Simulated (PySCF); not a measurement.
Values are calculated unless marked as measured or tabulated.
## C3H11GeOSi

The system: C3H11GeOSi, a small molecule (built as: C site whose three back bonds go to CH3, CH2SiH3, OGeH3); neutral, doublet. The structure, one conformer, was relaxed in the gas phase by PBE0-D3(BJ)/def2-SVP. No frequency run checks that it is a minimum.

SMILES: C[C](C[SiH3])[O][GeH3]

```tsv
atom	x (Å)	y (Å)	z (Å)
C1	0.064	0.100	-0.913
C2	-0.017	-1.375	-1.088
C3	-1.145	0.956	-0.777
Si4	-1.864	0.938	0.989
O5	1.202	0.641	-0.404
Ge6	2.305	-0.124	0.795
H7	-0.933	-1.657	-1.626
H8	0.844	-1.756	-1.663
H9	-0.029	-1.930	-0.124
H10	-0.890	2.002	-1.019
H11	-1.937	0.636	-1.475
H12	-0.842	1.424	1.966
H13	-3.082	1.802	1.106
H14	-2.242	-0.461	1.367
H15	1.492	-0.569	2.028
H16	3.294	0.997	1.129
H17	3.014	-1.329	0.149
```

EPR values by unrestricted B3LYP, IGLO-III on C O Si, def2-TZVP-core on Ge, pcH-1 on H (-core: s and p functions uncontracted, three tight s functions added).

Q: Predict g and the largest hyperfine couplings. Where does the spin sit?

A: g = 2.0016, 2.0027, 2.0036. The spin sits on C1 (86 %, bonded to 2 C + 1 O) by Mulliken populations.
| atom | isotope | isotropic (MHz) | dipolar, principal values (MHz) |
| --- | --- | --- | --- |
| C1 | 13C | 151.7 | -74.2, -72.8, 147.0 |
| Si4 | 29Si | -122.7 | -18.8, 8.8, 10.0 |
| H9 | 1H | 117.7 | -3.5, -3.1, 6.6 |
| O5 | 17O | -47.4 | -31.5, 15.1, 16.4 |
| H8 | 1H | 58.9 | -4.8, -4.1, 8.9 |
| H10 | 1H | 51.1 | -4.6, -4.0, 8.6 |

Q: How do the isotropic couplings move with BHandHLYP?

A: C1 151.7 to 188.4 MHz, Si4 -122.7 to -118.9 MHz, H9 117.7 to 122.7 MHz, O5 -47.4 to -45.3 MHz.

Hyperfine couplings lack scalar relativity, which matters from Cu on.

The 2 runs behind this took 5.3 min in all, one thread each of Intel Xeon 6975P-C on a shared host, launched as `OMP_NUM_THREADS=1 python cluster_run.py task.json out`.
